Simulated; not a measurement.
```xyz
9

C     0.032    0.995    1.413
O    -0.598    0.507    0.247
In    0.260   -0.822   -0.913
F     1.985   -1.388   -0.209
S    -0.567   -1.726   -2.912
H     0.952    0.459    1.672
H     0.283    2.054    1.286
H    -0.659    0.907    2.257
H    -1.688   -0.986   -2.841
```

Charge 0, multiplicity 1. In takes the def2 core potential.

(1) List the CAM-B3LYP/def2-TZVPP orbital energies in eV (the Gaussian-basis code of the program). (Best estimate.)

Answers

(1) The program gave: Occupied: -2420.54, -671.97, -522.34, -279.89, -218.55, -163.12, -163.06, -162.93, -130.14, -86.89, -86.63, -86.59, -32.38, -29.20, -24.17, -23.75, -23.75, -23.72, -23.52, -21.99, -20.07, -14.94, -13.93, -13.81, -13.55, -12.74, -12.12, -12.05, -10.94, -9.75, -9.72, -9.28. Lowest empty: -1.20, -0.18, 1.03, 1.17, 1.87, 2.49, 3.35, 3.64.
